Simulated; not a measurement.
Values are calculated unless marked as measured or tabulated.
Neutral molybdenum, configuration [Ar] 3d10 4s2 4p5 4d6 5s1 (not the ground configuration).

Level of theory: Dirac Kohn-Sham, BP86, spin-unpolarised, spherical densities, point nucleus; open shells fill j = l - 1/2 first (a radial shooting solver on a logarithmic mesh with Libxc functionals).

Energy parts (eV):
total: -110174.464
kinetic: 114244.534
electron-nucleus: -266095.861
Hartree: 45063.277
exchange-correlation: -3386.414

Orbitals (lengths in bohr, moments of r in powers of bohr; r(max) is where P^2 peaks):
| orbital | occ. | eigenvalue (eV) | r(max) | <r^4> |
|---|---|---|---|---|
| 1s1/2 | 2 | -19821.18 | 0.02287 | 7.204e-06 |
| 2s1/2 | 2 | -2801.149 | 0.1297 | 0.001333 |
| 2p1/2 | 2 | -2577.226 | 0.1009 | 0.0008854 |
| 2p3/2 | 4 | -2470.592 | 0.1047 | 0.0009914 |
| 3s1/2 | 2 | -479.0053 | 0.3837 | 0.06874 |
| 3p1/2 | 2 | -393.7845 | 0.3709 | 0.07121 |
| 3p3/2 | 4 | -376.2259 | 0.3803 | 0.07825 |
| 3d3/2 | 4 | -225.5476 | 0.3209 | 0.08175 |
| 3d5/2 | 6 | -222.2230 | 0.3237 | 0.08429 |
| 4s1/2 | 2 | -65.9304 | 0.9860 | 2.879 |
| 4p1/2 | 2 | -41.6027 | 1.050 | 4.485 |
| 4p3/2 | 3 | -39.0641 | 1.075 | 4.977 |
| 4d3/2 | 4 | -4.6712 | 1.353 | 47.47 |
| 4d5/2 | 2 | -4.4501 | 1.366 | 50.91 |
| 5s1/2 | 1 | -4.3169 | 2.899 | 335.4 |

The highest occupied level is 5s1/2 at -4.317 eV. Summed over all electrons, <r^2> = 56.98 bohr^2, which gives a Langevin (diamagnetic) susceptibility term of -45.1 x 10^-6 cm^3/mol.

Cost: the calculation behind this needed 0.14 s (wall time) on one thread (processor not recorded).
